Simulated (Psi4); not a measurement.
C4H11N, charge +1, doublet, at a GFN2-xTB geometry (a state made from the parent by changing its charge; the spin is typed, not shown lowest). Base run: PBE/6-311++G** in Psi4.

Here is a job for Psi4.
```
memory 2 GB

molecule {
1 2
  C     2.30391617   -0.53154442    0.05255372
  C     0.84915960   -0.32173273    0.40652730
  N     0.08665165    0.19395052   -0.65633846
  C    -1.29381078    0.48721951   -0.61021704
  C    -1.97021742    0.20891355    0.71091586
  H     2.41097579   -1.23583190   -0.77046569
  H     2.77732660    0.40478717   -0.23728982
  H     2.84115753   -0.92962558    0.90833277
  H     0.75604410    0.34740654    1.28176569
  H     0.39551569   -1.26713827    0.75706355
  H     0.57019634    0.36987300   -1.52991278
  H    -1.43949850    1.54476482   -0.89499663
  H    -1.79990274   -0.06922387   -1.41951804
  H    -1.53179193    0.79643946    1.51670805
  H    -1.89792894   -0.84322220    0.98384332
  H    -3.02294096    0.46698170    0.64015981
}

set basis 6-311++g**
set reference uks

energy('pbe')
print_variables()
```

The base run was repeated with changes; each row names its change, and settings that it needs were set with it.

```csv
change,ΔE vs base (µEh),basis functions,orbitals kept,SCF cycles
base,0.0,187,187,10
s_orthogonalization = symmetric,0.0,187,187,10
s_tolerance = 1e-3 (with s_orthogonalization canonical),183,187,182,10
puream = off,-3132,192,192,10
s_tolerance = 1e-4 (with s_orthogonalization canonical),45.7,187,185,10
s_tolerance = 1e-2 (with s_orthogonalization canonical),2843,187,166,10
s_orthogonalization = partialcholesky,0.0,187,187,10
s_tolerance = 1e-5 (with s_orthogonalization canonical),0.0,187,187,10
s_tolerance = 1e-6 (with s_orthogonalization canonical),0.0,187,187,10
```

Open shells are given as the SCF converged; they aren't shown to be the lowest states, and a large step between rows can be another state.
